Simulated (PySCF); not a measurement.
Al2(mu-Br)2(Cl)4 (Al2Br2Cl4), SMILES [Al]([Br])([Cl])[Cl].[Br][Al]([Cl])[Cl] (of the two monomers; the molecule is their bridged dimer), neutral, multiplicity 1.

Geometry: PBE0-D3(BJ)/def2-SVP. The isomer is the one that the SMILES or the coordinates give; other isomers of the formula were not compared.

Two levels are set side by side: PBE/def2-SVP (PySCF) and ωB97X/def2-SVP (PySCF). Same geometry, gas phase. Differences are taken from unrounded values.

```tsv
quantity	ωB97X	PBE	PBE minus ωB97X
orbital gap (eV)	12.74	5.87	-6.87
highest occupied level (eV)	-11.61	-7.76	3.85
lowest empty level (eV)	1.14	-1.89	-3.02
mean polarisability (bohr³)	100.4	108.2	7.8
```

PBE's occupied levels lie high since its potential decays too fast outside the molecule; exact exchange lowers them and widens the gap. Loosely held outer electrons make PBE densities more polarisable. Differences between two approximate levels are no errors against the true value.

Rough cost on one machine, each run with all the roots and properties that it gave: ωB97X against PBE within a factor of 2.
